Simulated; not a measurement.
# A barrier at the coupled-cluster level

Start structure (CH3Cl3FSi, doublet), relaxed at PBE0-D4/def2-TZVP:

```xyz
9
angstrom
H -0.1913 0.0544 -1.1823
Si 0.5835 1.2866 -0.9872
Cl 0.8042 2.2225 -2.7792
Cl -0.3957 2.5226 0.2903
Cl 2.4174 0.8386 -0.2425
C -0.8520 -1.7690 1.0920
F -0.1485 -0.7573 1.5970
H -0.2980 -2.6881 0.9558
H -1.9197 -1.7103 1.2559
```

The step: SiHCl₃ ([Cl][SiH]([Cl])[Cl]) + CH₂F ([CH2][F]) → SiCl₃ ([Cl][Si]([Cl])[Cl]) + CH₃F ([CH3][F]); bonds formed: H1–C6; bonds broken: H1–Si2. Program: an electronic-structure code. Basis: def2-TZVPP and def2-QZVPP. Cores are frozen in the correlated methods; orbitals are unrestricted. Extrapolation: Hartree–Fock as exp(−7.88 √X), correlation as X^−2.97. Energies below are by CCSD(T) at an estimated basis limit (MP2 extrapolated from triple and quadruple zeta, plus CCSD(T) − MP2 in triple zeta).

Problem. What are the electronic barrier and the energy of the step, from the start structure to the end structure? (An estimate is asked for; the value comes from the calculation.)

Solution. Computed: Barrier 0.445 eV; step energy -0.508 eV (downhill); reverse barrier, their difference, 0.952 eV. Barrier and step energy count from the start structure, the reverse barrier from the end structure.

The saddle point: One imaginary mode of 994i cm⁻¹.
| pair | start (Å) | saddle (Å) | end (Å) |
| --- | --- | --- | --- |
| H1–C6 | 2.99 | 1.58 | 1.09 |
| H1–Si2 | 1.47 | 1.61 | 3.58 |

Zero-point energy (harmonic, PBE0-D4): ZPE is 1.071 eV at the start and 1.038 eV at the saddle, so the barrier goes from 0.445 to 0.411 eV.

No T1 diagnostic of these runs exceeds 0.013. ⟨S²⟩ of the unrestricted Hartree–Fock references: 0.75 to 0.78 (a pure state has 0.75). The end structure is not quite a true minimum (one mode of 25i cm⁻¹).

Radical steps of this kind take place in plasma deposition and etching.

Labels in which every atom is bracketed show which atoms are joined, not bond orders.

For scale, one of the runs: CCSD(T)/def2-TZVPP, 272 basis functions, launched by `dft run in.yaml --threads 5 --pin off --events-out ev --progress --plain --max-ram 66560MiB --backend cuda --devices 0, --max-vram 37GiB`. The run took 45 s on 5 CPU threads of an AMD EPYC 7R13 and a share of one NVIDIA H100 (shared host), with 0.89 GiB of host memory at its peak.
